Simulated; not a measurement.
Pu III, configuration [Rn] 5f2.5 6d1 7s2 7p0.5 (fractional occupations, a model configuration).

Calculated with a radial shooting solver on a logarithmic mesh with Libxc functionals: Dirac Kohn-Sham, BLYP, spin-unpolarised, spherical densities, point nucleus; open shells are shared between the two j in proportion to 2j + 1.

Energy parts (eV):
total: -807954.31
kinetic: 1004222.77
electron-nucleus: -2095800.25
Hartree: 297181.62
exchange-correlation: -13558.44

Orbitals (lengths in bohr, moments of r in powers of bohr; r(90%) holds 90 % of the orbital's charge):
orbital	occ.	eigenvalue (eV)	r(90%)	<r^4>
1s1/2	2	-122148.2	0.0245	1.739e-07
2s1/2	2	-23026.86	0.0866	0.00002335
2p1/2	2	-22213.32	0.0749	0.00001329
2p3/2	4	-17947.47	0.0888	0.00002605
3s1/2	2	-5879.339	0.210	0.0008303
3p1/2	2	-5511.006	0.202	0.0007024
3p3/2	4	-4522.447	0.229	0.001146
3d3/2	4	-3946.939	0.204	0.0007212
3d5/2	6	-3748.997	0.211	0.0008286
4s1/2	2	-1542.861	0.443	0.01667
4p1/2	2	-1376.171	0.445	0.01690
4p3/2	4	-1115.523	0.497	0.02631
4d3/2	4	-852.4723	0.503	0.02725
4d5/2	6	-804.9138	0.519	0.03075
4f5/2	6	-458.9142	0.522	0.03152
4f7/2	8	-446.2821	0.530	0.03341
5s1/2	2	-372.6144	0.900	0.2903
5p1/2	2	-306.7813	0.941	0.3445
5p3/2	4	-242.9540	1.05	0.5370
5d3/2	4	-146.5672	1.19	0.8642
5d5/2	6	-136.9274	1.23	0.9821
6s1/2	2	-78.3426	1.92	6.001
6p1/2	2	-57.8772	2.13	8.984
6p3/2	4	-45.7628	2.42	14.92
5f5/2	1.07143	-33.6597	1.82	4.848
5f7/2	1.42857	-32.3146	1.86	5.274
6d3/2	0.4	-21.5087	3.31	51.57
6d5/2	0.6	-20.3550	3.44	59.91
7s1/2	2	-19.4596	4.36	158.3
7p1/2	0.166667	-14.5161	5.08	288.6
7p3/2	0.333333	-12.5464	5.66	446.9

The highest occupied level is 7p3/2 at -12.546 eV. The density falls to 0.001 e/bohr^3 at r = 4.79 bohr.

The calculation behind this took 0.32 s (wall time) on one thread (processor not recorded).
